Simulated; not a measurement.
Coupled-cluster diagnostics for the cluster MoSe₂ (the lowest singlet isomer of a short search).

Geometry of the singlet (B3LYP-D4/def2-TZVP):

```xyz
3

Mo    0.2566    0.7025    0.4519
Se   -0.9824    0.7144   -1.3977
Se    0.7258   -1.4169    0.9458
```

In the def2 sets Mo takes a core potential; there is no spin–orbit coupling. Correlated methods freeze 18 core orbitals; core or outer-core shells of Mo, Se are correlated, in sets that lack core-valence functions. The geometry of the singlet was relaxed on an unsound state (restricted singlet, unstable towards broken spin symmetry at other levels and untested here). At PBE0-D4/def2-TZVP a triplet of charge 0 lies 0.86 eV below the restricted singlet, each at its own geometry. The structure comes from a short search, and lower isomers may exist.

Q: Estimate the CCSD(T) correlation energy, the shares of MP2 and (T), T1 and the reference's ⟨S²⟩ for: charge 0, singlet, own geometry in def2-TZVPP; and the rough time on 4 threads of Arm Neoverse V1 on a shared host.

A: 
```
                          state       basis  correlation (eV)  MP2 share (%)  (T) share (%)     T1  ⟨S²⟩ (pure)  wall time                                    remarks
charge 0, singlet, own geometry  def2-TZVPP           -29.784           98.6            6.3  0.054  0.00 (0.00)       40 s  large T1 (0.054), restricted SCF unstable
```
Customary marks for T1 are 0.02 (closed shells), 0.045 (open shells) and about 0.05 (3d metals). T1 exceeds 0.02 in 1 of 1 rows and 0.045 in 1; the higher it lies, the less the single-reference result can be trusted.
